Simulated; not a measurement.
Reactions of C₂H₇BOS (`CSB(C)O`).

Program: an electronic-structure code. Geometries: PBE0-D4/def2-TZVP. ΔE: electronic, gas phase. CBS: MP2 limit from def2 TZ/QZ plus the TZ coupled-cluster correction, frozen cores. This one scheme is used for every species. Triplets are unrestricted, without spin–orbit coupling. For Br, Se outer-core shells are correlated without core-valence functions, which leaves a few kJ/mol of doubt a bond. Scalar relativity is left out up to krypton. One conformer a species, not always the lowest.

Problem. Order these by ΔE at CCSD(T)/CBS, lowest first. (Estimate.)
A. `CSB(C)O` + `[SiH3][SeH]` → `C[Se][SiH3]` + `CB(O)S`
B. `CSB(C)O` + `[F][Al]([F])[SH]` → `C[S][Al]([F])[F]` + `CSBO`
C. `CSB(C)O` + `OB(F)Br` → `COB(F)Br` + `CSBO`
D. `CSB(C)O` + H₂ → `CBO` + CH₃SH
E. `CSB(C)O` → `[CH2]` (triplet) + `CSBO`
F. `CSB(C)O` + CH₃OH → `COB(C)O` + CH₃SH

Solution. F (-62.1 kJ/mol), A (-4.5 kJ/mol), D (+54.1 kJ/mol), B (+70.5 kJ/mol), C (+102.8 kJ/mol), E (+486.1 kJ/mol).

Largest T1 diagnostic: 0.013, for `CSBO`.

Wall times of runs on species here: PBE0-D4/def2-TZVP vibrational analysis (15 runs), 0.15 s to 4.4 min each. They ran on 2 to 4 threads of various AMD EPYC, Arm Neoverse and Intel Xeon processors (where recorded). Some shared hosts; development build.
